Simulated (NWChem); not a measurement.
System: InH4OF; SMILES of its parts O.[F][InH2]

```xyz
7

In     0.0463     0.4953    -0.0046
H      0.2295     1.0969    -1.6087
H      0.3185     0.9900     1.6306
F     -1.3716    -1.0204     0.0017
O      1.0205    -1.6698    -0.0708
H      0.0189    -1.8547    -0.0497
H      1.3435    -1.9613     0.8035
```
Atoms are numbered in this order, from 1.

All runs: NWChem. Structure relaxed at the PBE-D3(BJ)/def2-SVP level. def2 effective core potentials on In; no spin-orbit coupling. Vertical excitations in the gas phase; the lowest state need not have the same character in each row.

| level | lowest excitation, singlet (eV) | oscillator strength of that lowest state | orbital gap (eV) |
|---|---|---|---|
| PBE/def2-SVP, TDA | 5.55 | 0.001 | 5.46 |
| B3LYP/def2-SVP, TDA | 6.13 | 0.001 | 7.17 |
| BHandHLYP/def2-SVP, TDA | ___ | 0.002 | ___ |
| LRC-wPBEh/def2-SVP, TDA | 6.44 | 0.002 | 11.11 |

Problem. Complete the blanks.

Solution. 
- BHandHLYP/def2-SVP, TDA, lowest excitation, singlet (eV): 6.73
- BHandHLYP/def2-SVP, TDA, orbital gap (eV): 9.56
